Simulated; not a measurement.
Reactions of BFH4Si, SMILES `B[SiH2]F`.

Program: an electronic-structure code. Geometries: PBE0-D4/def2-TZVP. ΔE: electronic, gas phase. CBS: MP2 limit from def2 TZ/QZ plus the TZ coupled-cluster correction, frozen cores. This one scheme is used for every species, atoms too. Functionals use def2-TZVPP. B3LYP here is the variant with VWN-RPA as its local correlation; programs differ in this. No spin–orbit coupling; open shells (•) take unrestricted orbitals. Spin–orbit coupling would lower the free atoms: a little for B, F, Si. Elements past krypton have def2 core potentials. For Br, In outer-core shells are correlated without core-valence functions, so the limit isn't a true one: a few kJ/mol of doubt a bond, and 10 to 20 or more in all where bonds break to atoms. Scalar relativity is left out up to krypton. One conformer a species, not always the lowest.

```json
{"reaction": "`B[SiH2]F` + `CO[SiH](F)S` → `CO[SiH](F)S[SiH2]F` + BH₃", "HF/CBS(def2) (kJ/mol)": "-88", "B3LYP-D4 (kJ/mol)": "-92", "PBE0-D4 (kJ/mol)": "-89"}
{"reaction": "`B[SiH2]F` → BH₃ + `F[SiH]`", "HF/CBS(def2) (kJ/mol)": "170", "B3LYP-D4 (kJ/mol)": "176", "PBE0-D4 (kJ/mol)": "198"}
{"reaction": "`B[SiH2]F` + `[InH3]` → `B[SiH2][InH2]` + H–F", "HF/CBS(def2) (kJ/mol)": "158", "B3LYP-D4 (kJ/mol)": "75", "PBE0-D4 (kJ/mol)": "46"}
{"reaction": "`B[SiH2]F` + `C#CNC` → `C#CN(C)[SiH2]F` + BH₃", "HF/CBS(def2) (kJ/mol)": "-96", "B3LYP-D4 (kJ/mol)": "-90", "PBE0-D4 (kJ/mol)": "-79"}
{"reaction": "`B[SiH2]F` + `NCS` → `BNCS` + `F[SiH3]`", "HF/CBS(def2) (kJ/mol)": "-179", "B3LYP-D4 (kJ/mol)": "-188", "PBE0-D4 (kJ/mol)": "-180"}
{"reaction": "`B[SiH2]F` + `O[SiH2]F` → `B[SiH2]O[SiH2]F` + H–F", "HF/CBS(def2) (kJ/mol)": "31", "B3LYP-D4 (kJ/mol)": "25", "PBE0-D4 (kJ/mol)": "24"}
{"reaction": "`B[SiH2]F` + `C=N` → `B[SiH2]N=C` + H–F", "HF/CBS(def2) (kJ/mol)": "111", "B3LYP-D4 (kJ/mol)": "93", "PBE0-D4 (kJ/mol)": "87"}
{"reaction": "`B[SiH2]F` → B• + F• + 4 H• + Si•", "HF/CBS(def2) (kJ/mol)": "1794", "B3LYP-D4 (kJ/mol)": "2283", "PBE0-D4 (kJ/mol)": "2254"}
{"reaction": "`B[SiH2]F` + `NC(O)O` → `NC(O)(O)[SiH2]F` + BH₃", "HF/CBS(def2) (kJ/mol)": "20", "B3LYP-D4 (kJ/mol)": "7", "PBE0-D4 (kJ/mol)": "16"}
{"reaction": "`B[SiH2]F` + HBr → `B[SiH2]Br` + H–F", "HF/CBS(def2) (kJ/mol)": "49", "B3LYP-D4 (kJ/mol)": "38", "PBE0-D4 (kJ/mol)": "24"}
```

Task: Give the CCSD(T)/CBS values in the same order. (Best estimate.)

Result: The calculation gave: -94, 183, 59, -94, -184, 23, 91, 2280, 10, 29 kJ/mol.

Largest T1 diagnostic: 0.015, for `F[SiH]`.

Wall times of runs on species here (2 to 13 atoms): PBE0-D4/def2-TZVPP single point (21 runs), 0.15 to 8.5 s each on 2 to 4 threads, plus one NVIDIA H100 GPU for one of the runs; B3LYP-D4/def2-TZVPP single point (21 runs), 0.25 to 13 s each on 2 to 4 threads, plus one NVIDIA H100 GPU for one of the runs; PBE0-D4/def2-TZVP relaxation (21 runs), 0.76 s to 1.7 min each on 2 to 4 threads, plus one NVIDIA H100 GPU for one of the runs; CCSD(T)/def2-TZVPP single point (21 runs), 0.25 s to 7.5 min each on 2 to 4 threads, plus one NVIDIA H100 GPU for one of the runs; PBE0-D4/def2-TZVP vibrational analysis (17 runs), 1.2 s to 2.9 min each on 2 to 4 threads. They ran on various AMD EPYC, Arm Neoverse and Intel Xeon processors (where recorded). Some hosts and some GPUs were shared, and the program was a development build.
